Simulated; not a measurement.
All-electron atom: Cf in [Rn] 5f10 7s2. All-electron calculation, Dirac Kohn-Sham, revPBE, spin-unpolarised, spherical densities, finite nucleus; open shells are shared between the two j in proportion to 2j + 1; Fermi nuclear charge, rms radius 5.84 fm (estimated from 0.836 A^(1/3) + 0.57 fm). Program: a radial shooting solver on a logarithmic mesh with Libxc functionals.

Radial electron density D(r) = 4 pi r^2 rho(r):

```
   r/bohr * D(r) (the largest magnitude, 192, reaches the edge; | marks zero)
0.0005125 |   *
0.0006063 |    *
0.0007172 |     *
0.0008483 |       *
 0.001004 |        *
 0.001178 |          *
 0.001393 |             *
 0.001648 |                *
 0.001949 |                   *
 0.002306 |                      *
 0.002728 |                          *
 0.003227 |                              *
 0.003817 |                                  *
 0.004516 |                                      *
 0.005299 |                                         *
 0.006268 |                                           *
 0.007415 |                                            *
 0.008772 |                                            *
  0.01038 |                                          *
  0.01227 |                                        *
  0.01452 |                                       *
  0.01718 |                                      *
  0.02032 |                                        *
  0.02384 |                                            *
  0.02821 |                                                 *
  0.03337 |                                                     *
  0.03947 |                                                      *
  0.04669 |                                                   *
  0.05523 |                                               *
  0.06534 |                                            *
  0.07729 |                                             *
  0.09143 |                                                  *
   0.1073 |                                                     *
   0.1269 |                                                  *
   0.1501 |                                         *
   0.1776 |                                  *
   0.2101 |                                   *
   0.2485 |                                       *
    0.294 |                                     *
   0.3478 |                             *
   0.4114 |                   *
   0.4828 |              *
   0.5711 |             *
   0.6756 |            *
   0.7991 |          *
   0.9453 |       *
    1.118 |     *
    1.323 |   *
    1.565 |  *
    1.851 | *
    2.172 |*
     2.57 |*
     3.04 *
    3.596 *
    4.254 *
    5.032 *
    5.952 *
    7.041 *
    8.329 *
    9.775 *
    11.56 *
```

D(r) has 4 maxima, at r = 0.00778, 0.0382, 0.108, 0.263 bohr, and minima at 0.0165, 0.0675, 0.189 bohr, inside which lie 2.11, 10.81, 30.25 electrons.

Time and hardware: the calculation behind this took 0.22 s of wall time on one thread (processor not recorded).
